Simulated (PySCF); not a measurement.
Lowest singlet excitation (eV) of eight silicon and germanium compounds: TDDFT-PBE beside TDDFT-ωB97X, computed with PySCF for isolated molecules in the bases named; differences from unrounded values. The eight are the first of their class met in an unordered collection, after screening for sound electronic states; none was chosen by its value. Each molecule has one DFT geometry for both levels.

```tsv
molecule	basis	TDDFT-ωB97X
B(OH)(OMe)(SiH3) (CH7BO2Si), SMILES COB(O)[SiH3]	def2-SVPD	6.53
C3H5FSi, SMILES [SiH3]C=C=CF	def2-SVPD	4.58
methylsilylboronic acid (CH₇BO₂Si), SMILES OB(O)[SiH2]C	def2-SVPD	6.82
Se(SiH3)(OSiH3) (H₆OSeSi₂), SMILES [SiH3]O[Se][SiH3]	def2-SVPD	3.49
CH4ClFOSi2, SMILES O=C([SiH3])[Si@@H](F)Cl	def2-SVPD	2.46
C₂H₈FNSi₂, SMILES N[Si@H]1[SiH2]C[C@@H]1F	def2-SVPD	5.87
H7NO2Si2, SMILES N[Si@H](O)O[SiH3]	def2-SVPD	7.39
Si(H)2(SeH)2 (H4Se2Si), SMILES [SeH][SiH2][SeH]	def2-SVPD	5.17
```

Estimate the TDDFT-PBE values and say how TDDFT-PBE differs from TDDFT-ωB97X over the set. (The exact figures need the calculation; the answer reports its results.)


```tsv
molecule	TDDFT-PBE	difference
B(OH)(OMe)(SiH3) (CH7BO2Si), SMILES COB(O)[SiH3]	5.84	-0.69
C3H5FSi, SMILES [SiH3]C=C=CF	4.16	-0.42
methylsilylboronic acid (CH₇BO₂Si), SMILES OB(O)[SiH2]C	6.19	-0.63
Se(SiH3)(OSiH3) (H₆OSeSi₂), SMILES [SiH3]O[Se][SiH3]	3.19	-0.30
CH4ClFOSi2, SMILES O=C([SiH3])[Si@@H](F)Cl	2.31	-0.14
C₂H₈FNSi₂, SMILES N[Si@H]1[SiH2]C[C@@H]1F	4.80	-1.07
H7NO2Si2, SMILES N[Si@H](O)O[SiH3]	5.89	-1.50
Si(H)2(SeH)2 (H4Se2Si), SMILES [SeH][SiH2][SeH]	4.47	-0.69
```
TDDFT-PBE lies below TDDFT-ωB97X in 8 and above it in 0 of the eight; the mean signed difference is -0.68 and the largest -1.50 eV.
